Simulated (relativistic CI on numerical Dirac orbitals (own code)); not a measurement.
## Level scheme of Es LXXII

Calculated at this level of theory: Dirac-Coulomb-Breit CI, KLI orbitals optimised for each configuration, QED by a radiative potential, unscaled Slater integrals (own radial code, finite nucleus).

Configuration list (outside the closed core [Ne]): 3s²3p⁶3d¹⁰, 3s²3p⁶3d⁹4s, 3s²3p⁶3d⁹4p, 3s²3p⁶3d⁹4d, 3s²3p⁵3d¹⁰4s, 3s²3p⁶3d⁹4f, 3s²3p⁶3d⁸4s², 3s²3p⁵3d¹⁰4p, 3s²3p⁶3d⁸4s4p, 3s²3p⁵3d¹⁰4d, 3s²3p⁶3d⁹5s, 3s²3p⁶3d⁸4s4d, 3s²3p⁶3d⁸4p², 3s²3p⁵3d¹⁰4f, 3s3p⁶3d¹⁰4s, 3s²3p⁵3d⁹4s². Levels of other configurations are missing.

```csv
No.,Configuration,Term,J,E (Ry),%,Next component (%),jj configuration (%)
1,3s²3p⁶3d¹⁰,¹S,0,0.000,100,,closed (100)
2,3s²3p⁶3d⁹4s,³D,3,231.615,100,,3d5/2^5 4s (100)
3,3s²3p⁶3d⁹4s,¹D,2,231.842,59,41 ³D,3d5/2^5 4s (100)
4,3s²3p⁶3d⁹4p,³P°,2,243.817,49,35 ³D°,3d5/2^5 4p1/2 (100)
5,3s²3p⁶3d⁹4p,³F°,3,243.913,45,33 ¹F°,3d5/2^5 4p1/2 (100)
6,3s²3p⁶3d⁹4s,³D,1,251.260,100,,3d3/2^3 3d5/2^6 4s (100)
7,3s²3p⁶3d⁹4s,³D,2,251.384,59,41 ¹D,3d3/2^3 3d5/2^6 4s (100)
8,3s²3p⁶3d⁹4p,³F°,2,263.408,75,19 ¹D°,3d3/2^3 3d5/2^6 4p1/2 (100)
9,3s²3p⁶3d⁹4p,³D°,1,263.848,50,32 ¹P°,3d3/2^3 3d5/2^6 4p1/2 (100)
10,3s²3p⁶3d⁹4p,³F°,4,279.751,100,,3d5/2^5 4p3/2 (100)
11,3s²3p⁶3d⁹4p,¹D°,2,279.922,47,40 ³P°,3d5/2^5 4p3/2 (99)
12,3s²3p⁶3d⁹4p,¹P°,1,280.050,60,31 ³P°,3d5/2^5 4p3/2 (99)
13,3s²3p⁶3d⁹4p,³D°,3,280.336,71,27 ¹F°,3d5/2^5 4p3/2 (100)
14,3s²3p⁵3d¹⁰4s,³P°,2,293.659,99,1 3s²3p⁶3d⁹4p ¹D°,3p3/2^3 4s (99)
15,3s²3p⁵3d¹⁰4s,¹P°,1,294.063,65,33 ³P°,3p3/2^3 4s (98)
16,3s²3p⁶3d⁹4d,³P,1,296.165,47,36 ³S,3d5/2^5 4d3/2 (96)
17,3s²3p⁶3d⁹4d,³G,4,296.808,51,40 ¹G,3d5/2^5 4d3/2 (100)
18,3s²3p⁶3d⁹4d,³D,2,296.934,50,27 ³P,3d5/2^5 4d3/2 (98)
19,3s²3p⁶3d⁹4d,³F,3,297.271,49,23 ¹F,3d5/2^5 4d3/2 (100)
20,3s²3p⁶3d⁹4p,³P°,0,299.084,100,,3d3/2^3 3d5/2^6 4p3/2 (100)
21,3s²3p⁶3d⁹4p,³F°,3,299.549,53,40 ¹F°,3d3/2^3 3d5/2^6 4p3/2 (100)
22,3s²3p⁶3d⁹4p,³P°,1,299.578,51,41 ³D°,3d3/2^3 3d5/2^6 4p3/2 (99)
23,3s²3p⁶3d⁹4p,³D°,2,299.902,53,20 ¹D°,3d3/2^3 3d5/2^6 4p3/2 (99)
24,3s²3p⁶3d⁹4d,¹P,1,303.622,56,25 ³S,3d5/2^5 4d5/2 (99)
25,3s²3p⁶3d⁹4d,³G,5,303.811,100,,3d5/2^5 4d5/2 (100)
26,3s²3p⁶3d⁹4d,³D,3,304.292,61,36 ¹F,3d5/2^5 4d5/2 (100)
27,3s²3p⁶3d⁹4d,¹D,2,304.443,48,44 ³P,3d5/2^5 4d5/2 (100)
28,3s²3p⁶3d⁹4d,³F,4,304.498,81,19 ¹G,3d5/2^5 4d5/2 (100)
29,3s²3p⁵3d¹⁰4p,³D,2,306.037,49,33 ¹D,3p3/2^3 4p1/2 (98)
30,3s²3p⁵3d¹⁰4p,³P,1,306.078,48,29 ³S,3p3/2^3 4p1/2 (96)
```

Energies count from the lowest computed level; ° marks odd parity. Filled j subshells are mostly left out of the jj labels.

The mean weight of the leading LS term, summed over parents, in these 30 levels is 66 %, and that of the leading jj configuration (from the same eigenvectors) 99 %, so jj coupling describes them better and the LS labels are nominal.

At this charge energies of transitions that change n are usually good to better than 1 %, and those within a shell (Δn = 0) to a few per cent.

LS names give the leading component of a level, which can be under half, so a name can repeat, a term be missing and a line seem to break the LS rules.

Run time: the run behind this needed 0.67 s on one thread (processor not recorded).
